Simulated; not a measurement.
Geometry optimisation, DFT PBE, scalar-relativistic, plane waves, PAW.

Input file:

```yaml
crystal:
  lattice:
    - [7.398, 0.0, 0.0]
    - [-3.699, 6.406856, 0.0]
    - [0.0, 0.0, 11.0]
  atoms:
    - { symbol: C, position: [0.0, 0.0, 0.0909091] }
    - { symbol: C, position: [0.2222222, 0.1111111, 0.0909091] }
    - { symbol: C, position: [0.0, 0.3333333, 0.0909091] }
    - { symbol: C, position: [0.2222222, 0.4444444, 0.0909091] }
    - { symbol: C, position: [0.0, 0.6666667, 0.0909091] }
    - { symbol: C, position: [0.2222222, 0.7777778, 0.0909091] }
    - { symbol: C, position: [0.3333333, 0.0, 0.0909091] }
    - { symbol: C, position: [0.5555556, 0.1111111, 0.0909091] }
    - { symbol: C, position: [0.3333333, 0.3333333, 0.0909091] }
    - { symbol: C, position: [0.5555556, 0.4444444, 0.0909091] }
    - { symbol: C, position: [0.3333333, 0.6666667, 0.0909091] }
    - { symbol: C, position: [0.5555556, 0.7777778, 0.0909091] }
    - { symbol: C, position: [0.6666667, 0.0, 0.0909091] }
    - { symbol: C, position: [0.8888889, 0.1111111, 0.0909091] }
    - { symbol: C, position: [0.6666667, 0.3333333, 0.0909091] }
    - { symbol: C, position: [0.8888889, 0.4444444, 0.0909091] }
    - { symbol: C, position: [0.6666667, 0.6666667, 0.0909091] }
    - { symbol: C, position: [0.8888889, 0.7777778, 0.0909091] }
    - { symbol: Si, position: [0.5678196, 0.7804126, 0.2645455] }
    - { symbol: H, position: [0.6383914, 0.9671168, 0.3469091] }
    - { symbol: H, position: [0.4972477, 0.5937085, 0.3469091] }
basis:
  ecutwfc: 420.0
kpoints:
  mp_grid: { grid: [2, 2, 1] }
hamiltonian:
  xc: pbe
  pseudopotentials: { kind: paw, paw: { folder: soft_1 } }
scf:
  occupations: { method: fermi_dirac, width: 0.05 }
  lower_state_search: "off"
relax:
  f_tol: 0.03
  max_steps: 60
  adjacent_minimum: "off"
```

Run as:

```bash
$ dft run input.yaml --threads 1 --pin off --max-ram 3072MiB --backend cpu --events-out ev --progress --plain --runs-dir out
```

Where does it end, and by what steps?

The run converged. Limits of this set-up: coarse k mesh, slab without dipole correction, no dispersion correction for a molecule that may bind weakly. After 14 steps the energy has fallen by 1.316 eV; H20 moved furthest, 1.46 Å.

```tsv
step	energy less start (eV)	largest force component (eV/Å)	accepted
0	0.0000	2.265	yes
1	-0.2974	1.258	yes
2	-0.4285	0.582	yes
3	-0.6507	0.731	yes
4	-0.8989	1.124	yes
5	-1.1667	0.744	yes
6	-1.2613	0.501	yes
7	-1.2969	0.161	yes
8	-1.2932	0.303	no
9	-1.3058	0.067	yes
10	-1.3104	0.052	yes
11	-1.3132	0.158	yes
12	-1.3149	0.077	yes
13	-1.3154	0.035	yes
14	-1.3157	0.025	yes
```

```xyz
21
Lattice="7.3980 0.0000 0.0000 -3.6990 6.4069 0.0000 0.0000 0.0000 11.0000" Properties=species:S:1:pos:R:3
C 0.100 0.051 0.966
C 1.326 0.759 0.946
C -1.136 2.182 0.965
C 0.102 2.890 0.986
C -2.372 4.322 0.965
C -1.139 5.040 0.986
C 2.560 0.045 0.959
C 3.801 0.761 0.971
C 1.324 2.185 0.960
C 2.566 2.901 0.971
C 0.095 4.320 1.063
C 1.329 5.032 1.136
C 5.024 0.064 1.020
C 6.263 0.769 0.975
C 3.804 2.190 0.954
C 5.027 2.896 0.967
C 2.574 4.309 1.021
C 3.803 5.029 0.974
Si 1.327 5.038 3.532
H -0.123 5.513 3.611
H 0.980 3.552 3.614
```

The run took 79 s on 1 thread of Arm Neoverse V2, on a shared host, peak memory 0.61 GiB.
